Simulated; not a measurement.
Relaxation of a periodic cell of 21 atoms, H12CO8 (packed as 6 H2O + 1 CO2, density as packed 1.28 g/cm³ with natural masses), to a largest force component of 0.3 eV/Å in at most 15 steps.

Computed with DFT r2SCAN-D3(BJ), scalar-relativistic, plane waves, PAW. Settings: cutoff 500 eV, k mesh 1x1x1, fermi-dirac smearing 0.05 eV, no spin polarisation.

```xyz
21
Lattice="5.8167 0.0000 0.0000 0.0000 5.8167 0.0000 0.0000 0.0000 5.8167" Properties=species:S:1:pos:R:3
O 4.625 0.714 3.065
H 5.004 -0.065 3.497
H 5.385 1.144 2.647
O 3.425 3.233 0.803
H 2.897 3.917 0.364
H 4.338 3.463 0.578
O 1.332 1.388 5.327
H 1.772 2.157 4.937
H 1.723 0.633 4.863
O 3.450 3.414 4.095
H 3.631 4.273 3.685
H 3.193 2.849 3.352
O 2.302 1.315 2.324
H 2.085 0.968 1.447
H 1.963 0.643 2.933
O 1.329 4.037 2.601
H 1.199 3.813 3.534
H 1.966 3.377 2.288
C 5.082 5.374 5.500
O 6.143 5.251 5.002
O 4.021 5.498 5.998
```

Q: Where does it end, and by what steps?

A: It did not converge within its limit. Limits of this set-up: coarse k mesh. After 14 steps the energy has fallen by 3.640 eV; H12 moved furthest, 1.54 Å.

```
step  energy less start (eV)  largest force component (eV/Å)  accepted
   0                  0.0000                           2.578       yes
   1                 -1.3673                           1.608       yes
   2                 -1.8351                           2.302       yes
   3                 -2.2022                           1.605       yes
   4                 -2.5171                           0.866       yes
   5                 -2.7705                           1.136       yes
   6                 -2.9501                           0.985       yes
   7                 -3.0843                           0.785       yes
   8                 -3.1725                           0.609       yes
   9                 -3.2120                           0.980       yes
  10                 -3.3105                           0.306       yes
  11                 -3.3857                           0.572       yes
  12                 -3.4582                           1.034       yes
  13                 -3.5690                           0.759       yes
  14                 -3.6400                           0.824       yes
```

```xyz
21
Lattice="5.8167 0.0000 0.0000 0.0000 5.8167 0.0000 0.0000 0.0000 5.8167" Properties=species:S:1:pos:R:3
O 5.573 0.649 3.325
H 5.769 -0.316 3.313
H 6.245 0.968 2.674
O 2.913 4.039 1.092
H 2.201 4.059 0.421
H 3.411 3.246 0.848
O 1.403 2.057 5.071
H 2.272 2.121 4.609
H 0.834 1.479 4.515
O 3.794 2.691 4.003
H 3.781 3.282 3.243
H 4.374 1.944 3.728
O 1.848 1.165 1.787
H 1.751 1.439 0.850
H 2.432 0.401 1.771
O 0.752 3.981 3.108
H 0.888 3.406 3.881
H 1.461 3.769 2.481
C 5.053 5.670 6.044
O 5.827 4.796 5.983
O 4.281 6.547 6.097
```

Time of the run: 3.2 min on 1 thread of Intel(R) Xeon(R) Platinum 8375C CPU @ 2.90GHz (Ice Lake), on a shared host, peak memory 0.74 GiB.
